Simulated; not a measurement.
Species: K II. Configuration: [He] 2s2 2p5 3s2 3p6 4f1 (not the ground configuration).

Method: scalar-relativistic Kohn-Sham, BLYP, spin-unpolarised, spherical densities, point nucleus; computed with a radial shooting solver on a logarithmic mesh with Libxc functionals.

Energy parts (eV):
total: -16079.485
kinetic: 16179.333
electron-nucleus: -37746.723
Hartree: 6354.312
exchange-correlation: -866.406

Orbitals (lengths in bohr, moments of r in powers of bohr):
| orbital | occ. | eigenvalue (eV) | <r^4> | <r> | <1/r> |
|---|---|---|---|---|---|
| 1s | 2 | -3590.058 | 0.0002005 | 0.08100 | 18.72 |
| 2s | 2 | -399.5158 | 0.05197 | 0.3808 | 3.873 |
| 2p | 5 | -329.4189 | 0.04274 | 0.3413 | 3.783 |
| 3s | 2 | -56.4403 | 4.239 | 1.185 | 1.183 |
| 3p | 6 | -38.9248 | 6.475 | 1.282 | 1.068 |
| 4f | 1 | -2.3522 | 10860 | 8.847 | 0.1263 |

The highest occupied level is 4f at -2.352 eV. Summed over all electrons, <r^2> = 102.4 bohr^2, which gives a Langevin (diamagnetic) susceptibility term of -81.1 x 10^-6 cm^3/mol.

The calculation behind this took 0.09 s of wall time on one thread (processor not recorded).
